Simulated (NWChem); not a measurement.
```
             SMILES   formula  geometry optimised at
-  ----------------  --------  ---------------------
A       C(/C#N)=C\F    C3H2FN          PBE0/def2-SVP
B  C=[CH][InH][CH3]    C3H7In          PBE0/def2-SVP
C     [OH][BiH][OH]    BiH3O2    PBE-D3(BJ)/def2-SVP
D    C[B](Cl)[GeH3]  CH6BClGe          PBE0/def2-SVP
```

Problem. Rank by dipole moment, lowest first, as NWChem gives it at r2SCAN/def2-SVP; def2 core potentials past Kr. Flexible species stand in one conformer each, which need not be the lowest.

Solution. B (0.60 D), D (1.38 D), C (2.32 D), A (2.98 D)
